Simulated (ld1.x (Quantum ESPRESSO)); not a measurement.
# Logarithmic derivatives: Cr, PAW

chromium (Cr), PAW, made with ld1.x (Quantum ESPRESSO) 7.5 (PBE, scalar-relativistic). Core [Ar], reference 3d5 4s0.5 4p0.5. Waves: 4s (bound): rcut 2.20, rcutus 2.70 bohr; 4s channel at 4.6 Ry: rcut 2.20, rcutus 2.70 bohr; 4p (bound): rcut 2.95, rcutus 3.85 bohr; 4p channel at 0.7 Ry: rcut 2.95, rcutus 3.85 bohr; 3d (bound): rcut 1.05, rcutus 1.10 bohr; 3d channel at 1.3 Ry: rcut 1.05, rcutus 1.10 bohr. Local part: all-electron potential smoothed inside 3.80 bohr (lloc = -2). Core correction: Bessel-smoothed model core inside 1.00 bohr. Augmentation charge: PSQ, inside the norm-conserving radii.

The phase is arctan(r·u′/u) with u = r·R(r), unwrapped; energies in Ry, scanned from -2 to 5 Ry. A pole is an energy at which the radial function vanishes at the test radius. The pseudo phase is shifted by a multiple of π to meet the all-electron one at the reference energy, and phase errors are pseudo minus all-electron; the curves can meet again beyond the range given. Levels narrower than the energy grid can be missing from the lists of poles.

Task: For each channel, where are the poles, and over which energies does the pseudopotential scatter like the atom?

Result:

```tsv
channel	radius (bohr)	reference energy (Ry)	poles, all-electron	poles, pseudo	unbroken range about the reference energy with phases within 0.05 rad	phase error 1 Ry above the reference energy (rad)
s	4.22	-0.33	-0.02, 2.63	-0.01, 2.71	below 0.8	+0.030
p	4.22	-0.10	0.48, 3.21	0.48, 2.99	below 1.5	-0.000
d	4.22	-0.27	-0.24, 1.41, 4.24	-0.24, 1.42, 4.51	below 2.4	+0.004
```

The ghost test of this file was not conclusive. Its overlap operator is not positive definite in a basis up to 400 Ry (lowest eigenvalue s -23.68), so the file is unfit for use: the generalised eigenproblem breaks down once the basis is large enough, and its test numbers describe a broken file.

Phases in the p channel:

```json
{"E (Ry)": "-2.00", "all-electron": "1.393", "pseudo": "1.393"}
{"E (Ry)": "-1.52", "all-electron": "1.362", "pseudo": "1.362"}
{"E (Ry)": "-1.04", "all-electron": "1.305", "pseudo": "1.305"}
{"E (Ry)": "-0.56", "all-electron": "1.153", "pseudo": "1.153"}
{"E (Ry)": "-0.08", "all-electron": "-0.370", "pseudo": "-0.370"}
{"E (Ry)": "0.40", "all-electron": "-1.530", "pseudo": "-1.530"}
{"E (Ry)": "0.88", "all-electron": "-1.724", "pseudo": "-1.725"}
{"E (Ry)": "1.36", "all-electron": "-2.049", "pseudo": "-2.056"}
{"E (Ry)": "1.84", "all-electron": "-4.049", "pseudo": "-4.110"}
{"E (Ry)": "2.32", "all-electron": "-4.544", "pseudo": "-4.568"}
{"E (Ry)": "2.80", "all-electron": "-4.658", "pseudo": "-4.682"}
{"E (Ry)": "3.28", "all-electron": "-4.720", "pseudo": "-4.756"}
{"E (Ry)": "3.76", "all-electron": "-4.773", "pseudo": "-4.853"}
{"E (Ry)": "4.24", "all-electron": "-4.844", "pseudo": "-5.251"}
{"E (Ry)": "4.72", "all-electron": "-5.019", "pseudo": "-7.508"}
```

The run behind this needed 2 s on one thread (processor not recorded).
